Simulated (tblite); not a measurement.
Species: C6H6N (doublet state).
SMILES with atom numbers: `[NH2:1][c:2]1[cH:3][c:4][cH:5][cH:6][cH:7]1` (hydrogens: H8, H9 on N1; H10 on C3; H11 on C5; H12 on C6; H13 on C7)
Bond orders are those of one Lewis drawing.

Computed with GFN2-xTB (tblite), gas phase: L-BFGS steps from a force-field or distance-geometry start until the largest atomic force falls under 0.01 eV/Å.

Step 30: E = -508.9837 eV
```
atom  x, y, z in Å  |  force x, y, z in eV/Å
N1      2.1607    0.1474    0.2072   -0.057   0.181   0.222
C2      0.8015   -0.0765    0.0523    0.025   0.020  -0.127
C3      0.3129   -1.3787   -0.1404   -0.162   0.005   0.042
C4     -1.0376   -1.5142   -0.2057   -0.157   0.030   0.165
C5     -1.9540   -0.5102   -0.0697   -0.091   0.098  -0.101
C6     -1.4615    0.7863    0.0791    0.102   0.046  -0.004
C7     -0.0971    0.9872    0.1305    0.084  -0.032  -0.039
H8      2.7512   -0.2783   -0.4815    0.224  -0.192  -0.067
H9      2.3721    1.1213    0.3750    0.149  -0.020  -0.130
H10     0.9743   -2.2328   -0.1989    0.053   0.176  -0.056
H11    -3.0174   -0.6838   -0.0953   -0.036  -0.058  -0.049
H12    -2.1231    1.6458    0.1279   -0.019  -0.244   0.036
H13     0.3136    1.9872    0.2019   -0.116  -0.010   0.107
```

Step 31: E = -508.9921 eV
```
atom  x, y, z in Å  |  force x, y, z in eV/Å
N1      2.1577    0.1548    0.2072    0.127   0.038   0.003
C2      0.8008   -0.0751    0.0488    0.057  -0.015  -0.072
C3      0.3131   -1.3782   -0.1434   -0.157   0.020   0.065
C4     -1.0375   -1.5157   -0.1992   -0.195   0.082   0.107
C5     -1.9555   -0.5101   -0.0749   -0.032   0.110  -0.040
C6     -1.4624    0.7871    0.0789    0.100  -0.032   0.014
C7     -0.0980    0.9860    0.1391    0.058   0.022  -0.120
H8      2.7602   -0.2968   -0.4656    0.030  -0.028   0.149
H9      2.3689    1.1326    0.3549    0.153  -0.063  -0.143
H10     0.9747   -2.2315   -0.2047    0.060   0.168  -0.054
H11    -3.0189   -0.6847   -0.0992   -0.028  -0.053  -0.057
H12    -2.1230    1.6463    0.1319   -0.034  -0.230   0.026
H13     0.3155    1.9858    0.2085   -0.139  -0.019   0.123
```

Step 32: E = -509.0070 eV
```
atom  x, y, z in Å  |  force x, y, z in eV/Å
N1      2.1576    0.1611    0.2073    0.245   0.029  -0.185
C2      0.8018   -0.0732    0.0376    0.114   0.005   0.057
C3      0.3090   -1.3754   -0.1480   -0.102   0.050   0.096
C4     -1.0425   -1.5153   -0.1808   -0.142   0.082  -0.055
C5     -1.9607   -0.5059   -0.0859    0.012   0.008   0.092
C6     -1.4611    0.7874    0.0757    0.029  -0.117   0.040
C7     -0.0977    0.9840    0.1466    0.002   0.066  -0.209
H8      2.7749   -0.3239   -0.4377   -0.138   0.115   0.297
H9      2.3754    1.1463    0.3244    0.092  -0.258  -0.162
H10     0.9801   -2.2203   -0.2140    0.017   0.104  -0.041
H11    -3.0245   -0.6853   -0.1058    0.014  -0.013  -0.067
H12    -2.1269    1.6378    0.1413   -0.048  -0.110   0.003
H13     0.3102    1.9833    0.2215   -0.095   0.041   0.134
```

Step 33: E = -509.0158 eV
```
atom  x, y, z in Å  |  force x, y, z in eV/Å
N1      2.1590    0.1618    0.2034    0.218  -0.045  -0.202
C2      0.8041   -0.0712    0.0287    0.060   0.039   0.123
C3      0.3041   -1.3723   -0.1479   -0.021   0.067   0.087
C4     -1.0479   -1.5131   -0.1678   -0.039   0.026  -0.147
C5     -1.9644   -0.5018   -0.0891    0.014  -0.097   0.139
C6     -1.4596    0.7874    0.0754   -0.051  -0.118   0.028
C7     -0.0969    0.9841    0.1446   -0.018   0.080  -0.191
H8      2.7844   -0.3365   -0.4224   -0.150   0.097   0.269
H9      2.3847    1.1439    0.3116    0.079  -0.179  -0.143
H10     0.9860   -2.2082   -0.2187   -0.041   0.045  -0.025
H11    -3.0272   -0.6877   -0.1122    0.016   0.032  -0.054
H12    -2.1326    1.6299    0.1459   -0.028  -0.027  -0.001
H13     0.3019    1.9843    0.2308   -0.038   0.081   0.117
```

Q: Estimate the geometry and energy of step 34. (The exact step hangs on the optimiser's Hessian estimate; all steps are aligned on step 33, rigid shifts and turns removed.)

A: E = -509.0245 eV, largest force 0.256 eV/Å
```
atom  x, y, z in Å  |  force x, y, z in eV/Å
N1      2.1589    0.1682    0.1977    0.180  -0.027  -0.157
C2      0.8061   -0.0704    0.0247    0.011   0.076   0.140
C3      0.3010   -1.3702   -0.1477    0.054   0.080   0.071
C4     -1.0515   -1.5097   -0.1612    0.061  -0.066  -0.199
C5     -1.9671   -0.4994   -0.0894   -0.001  -0.135   0.144
C6     -1.4595    0.7868    0.0783   -0.066  -0.091   0.005
C7     -0.0966    0.9836    0.1434   -0.058   0.087  -0.128
H8      2.7939   -0.3581   -0.3915   -0.132   0.076   0.206
H9      2.3893    1.1518    0.2797    0.065  -0.201  -0.134
H10     0.9894   -2.2006   -0.2277   -0.089   0.015  -0.005
H11    -3.0284   -0.6895   -0.1214   -0.007   0.057  -0.030
H12    -2.1367    1.6248    0.1512   -0.012   0.020   0.001
H13     0.2968    1.9833    0.2464   -0.007   0.107   0.084
```

The energy changes by -0.0087 eV. The first-order estimate −F·Δx gives -0.0113 eV and the mean of the old and new forces, exact on a quadratic surface, -0.0086 eV. The step makes an angle of 73° with the force vector and moves no atom by more than 0.039 Å.

The cost below is that of the whole relaxation. On an AMD EPYC 9R45 with one thread, shared host with 96 logical CPUs at a one-minute load of 23, this took 0.14 s wall.
